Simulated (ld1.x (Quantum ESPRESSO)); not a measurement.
## selenium (Se): PAW pseudisation with PBE, scalar-relativistic reference atom.

| Quantity | Value |
| --- | --- |
| Element | Se |
| Generator | ld1.x (Quantum ESPRESSO) 7.5 |
| Type | PAW |
| Functional | PBE |
| Relativity | scalar-relativistic |
| Frozen core | [Ne] |
| Valence charge | 24 |
| Reference configuration | 3s2 3p6 3d10 4s1.5 4p4.5 |
| Partial waves | 3s (bound): rcut 0.75, rcutus 0.90 bohr; 4s (bound): rcut 0.75, rcutus 0.90 bohr; 3p (bound): rcut 0.90, rcutus 1.10 bohr; 4p (bound): rcut 0.90, rcutus 1.10 bohr; 3d (bound): rcut 0.85, rcutus 1.00 bohr; 3d channel at -0.75 Ry: rcut 0.85, rcutus 1.00 bohr |
| Local potential | all-electron potential smoothed inside 0.95 bohr (lloc = -1) |
| Core correction | Bessel-smoothed model core inside 0.75 bohr |
| Augmentation charge | PSQ, inside the norm-conserving radii |

All-electron outer shells of the reference configuration (PBE, scalar-relativistic, ld1.x):

```json
{"shell": "2s", "level (eV)": "-1608.01", "outermost node (bohr)": "0.06", "outermost maximum (bohr)": "0.17"}
{"shell": "2p", "level (eV)": "-1414.43", "outermost node (bohr)": "–", "outermost maximum (bohr)": "0.13"}
{"shell": "3s", "level (eV)": "-214.34", "outermost node (bohr)": "0.24", "outermost maximum (bohr)": "0.50"}
{"shell": "3p", "level (eV)": "-153.80", "outermost node (bohr)": "0.21", "outermost maximum (bohr)": "0.50"}
{"shell": "3d", "level (eV)": "-53.93", "outermost node (bohr)": "–", "outermost maximum (bohr)": "0.45"}
{"shell": "4s", "level (eV)": "-17.71", "outermost node (bohr)": "0.70", "outermost maximum (bohr)": "1.51"}
{"shell": "4p", "level (eV)": "-6.82", "outermost node (bohr)": "0.74", "outermost maximum (bohr)": "1.80"}
```

Results:

```
Largest excitation error                  : +223 meV (all-electron minus pseudo) for 3s2 3p6 3d9 4s2 4p5, out of 7 test configurations
Lowest eigenvalue of the overlap operator : -0.08 (p channel); it is negative, so in a basis up to 400 Ry S is not positive definite and the file is unfit for use
Density cutoff estimated by the generator : 856 Ry
```

The ghost test of this file was not conclusive. Its overlap operator is not positive definite in a basis up to 400 Ry (lowest eigenvalue s -0.02, p -0.08), so the file is unfit for use: the generalised eigenproblem breaks down once the basis is large enough, and its test numbers describe a broken file.

Generation and tests took about 2.5 s on one core of a shared server CPU.
